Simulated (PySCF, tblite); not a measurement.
Isomers of C8H9 (doublet state). Calculated harmonic vibrations of the isolated species, GFN2-xTB (tblite), most abundant isotopes, no scaling. This tight-binding method is rough: wavenumbers can miss measured ones by several per cent, in bad cases by 10 to 20. One conformer each. Open shells enter through the occupations alone, without spin polarisation, and single modes of such species can be off by tens of per cent.

Electronic energies: B3LYP/pcH-1 single points on the GFN2-xTB geometries (PySCF, gas phase).

| SMILES | electronic energy, lowest = 0 (kJ/mol) |
| --- | --- |
| C=CC/[C]=C/C#CC | 107.6 |
| [CH2]C#C/C=C\CC=C | 0.0 |
| [CH2]C(=C)C1=C[C@@H]1C=C | 94.7 |
| [CH2]C#CCC(C)=C=C | 67.0 |
| [H]/[C]=C\[C@@H]1C=C1C(=C)C | 189.2 |
| [H]/[C]=C\[C@](C)(C#C)C=C | 178.0 |

Problem. How do GFN2-xTB zero-point energies change the relative energies?

Solution. 
```json
{"SMILES": "[CH2]C#C/C=C\\CC=C", "ZPE (kJ/mol)": "351.7", "of it from modes above 1550 cm⁻¹": "196.8", "electronic (kJ/mol)": "0.0", "with ZPE, lowest = 0 (kJ/mol)": "0.0", "lowest mode (cm⁻¹)": "25", "rings": "0"}
{"SMILES": "[CH2]C#CCC(C)=C=C", "ZPE (kJ/mol)": "348.1", "of it from modes above 1550 cm⁻¹": "188.8", "electronic (kJ/mol)": "67.0", "with ZPE, lowest = 0 (kJ/mol)": "63.4", "lowest mode (cm⁻¹)": "31", "rings": "0"}
{"SMILES": "[CH2]C(=C)C1=C[C@@H]1C=C", "ZPE (kJ/mol)": "351.3", "of it from modes above 1550 cm⁻¹": "189.0", "electronic (kJ/mol)": "94.7", "with ZPE, lowest = 0 (kJ/mol)": "94.3", "lowest mode (cm⁻¹)": "43", "rings": "1"}
{"SMILES": "C=CC/[C]=C/C#CC", "ZPE (kJ/mol)": "350.5", "of it from modes above 1550 cm⁻¹": "195.9", "electronic (kJ/mol)": "107.6", "with ZPE, lowest = 0 (kJ/mol)": "106.3", "lowest mode (cm⁻¹)": "19", "rings": "0"}
{"SMILES": "[H]/[C]=C\\[C@](C)(C#C)C=C", "ZPE (kJ/mol)": "349.0", "of it from modes above 1550 cm⁻¹": "201.5", "electronic (kJ/mol)": "178.0", "with ZPE, lowest = 0 (kJ/mol)": "175.3", "lowest mode (cm⁻¹)": "57", "rings": "0"}
{"SMILES": "[H]/[C]=C\\[C@@H]1C=C1C(=C)C", "ZPE (kJ/mol)": "351.0", "of it from modes above 1550 cm⁻¹": "196.8", "electronic (kJ/mol)": "189.2", "with ZPE, lowest = 0 (kJ/mol)": "188.5", "lowest mode (cm⁻¹)": "51", "rings": "1"}
```

The zero-point energies span 3.6 kJ/mol, from `[CH2]C#CCC(C)=C=C` to `[CH2]C#C/C=C\CC=C`. The order is unchanged.

Problem. And how do the electronic energies of GFN2-xTB itself compare?

Solution. `[CH2]C#C/C=C\CC=C` 0.0; `[CH2]C#CCC(C)=C=C` 46.5; `[CH2]C(=C)C1=C[C@@H]1C=C` 83.0; `C=CC/[C]=C/C#CC` 93.9; `[H]/[C]=C\[C@](C)(C#C)C=C` 148.4; `[H]/[C]=C\[C@@H]1C=C1C(=C)C` 168.7 kJ/mol, lowest = 0. Against the energies above, taken from the same isomer `[CH2]C#C/C=C\CC=C`, the largest difference is 29.6 kJ/mol.

Problem. What do entropy and thermal enthalpy add at 298.15 K and 1 bar (rigid rotor, harmonic oscillator, one conformer each)?

Solution. 
| SMILES | point group | symmetry number | S (J/(mol K)) | H − H(0) (kJ/mol) | ZPE + H − H(0) − TS (kJ/mol) |
| --- | --- | --- | --- | --- | --- |
| [CH2]C#CCC(C)=C=C | C1 | 1 | 428.8 | 30.17 | 250.4 |
| [CH2]C(=C)C1=C[C@@H]1C=C | C1 | 1 | 393.1 | 26.15 | 260.3 |
| [H]/[C]=C\[C@](C)(C#C)C=C | C1 | 1 | 404.7 | 28.41 | 256.7 |
| [H]/[C]=C\[C@@H]1C=C1C(=C)C | C1 | 1 | 403.0 | 27.26 | 258.1 |

S holds R ln(2S + 1) for the spin.

Not tabulated: `[CH2]C#C/C=C\CC=C` (lowest mode only 25 cm⁻¹); `C=CC/[C]=C/C#CC` (lowest mode only 19 cm⁻¹).

Wall times with 17 atoms in the input: PySCF (6 runs), 56 s to 3.3 min each. They ran on one thread of various AMD EPYC, Arm Neoverse and Intel Xeon processors. The hosts were shared with other jobs, which can slow a run.
